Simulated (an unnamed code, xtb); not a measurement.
One start relaxed at several levels (xtb for GFN2-xTB, else the unnamed code in def2-TZVP; the unnamed code runs restricted): Ge2F4, start arrangement: two intended bridges, folded.

```xyz
6

Ge    -0.1327    -0.9625    -0.7665
Ge     0.6090     0.6096     0.8883
F     -0.6796    -2.1220    -1.9869
F      1.1560     1.7691     2.1087
F      0.1596     0.9182    -0.9439
F     -1.1121    -0.2124     0.7002
```
Charge 0, spin multiplicity 1.

Bonds are judged by distance (1.2 times the sum of covalent radii, 1.32 for bridging hydrogen, 1.5 where pieces are held stiffly; atoms across a flat four-ring of two O, N, S or halogen bridges, and doubly bridged s-block atoms, are not joined).

```tsv
level	first stationary point	lowering from it (kcal/mol)	final structure	point group	F–Ge bonds (Å)	lowest mode (cm⁻¹)	rough cost (core-s, shared machine)
GFN2-xTB	minimum	0.0	complex of F2Ge + F2Ge (closest contact Ge···F 2.5 Å)	C2	1.801 to 1.938	31	-
PBE-D3(BJ)	minimum	0.0	(withheld)	(withheld)	(withheld)	59	200
```

Problem. Estimate the withheld PBE-D3(BJ) entries.

Solution. 
- PBE-D3(BJ), final structure: three-dimensional, 6 bonds (2 F with 1 neighbour, 2 F with 2 neighbours, 2 Ge with 3 neighbours)
- PBE-D3(BJ), point group: C2v
- PBE-D3(BJ), F–Ge bonds (Å): 1.766 to 2.016

GFN2-xTB: Another start of this set ends 1.15 kcal/mol lower at this level (two FGe units held together by two symmetric F bridges, Ge···F 2.16 Å, just past the distance limit for a bond; C2h).
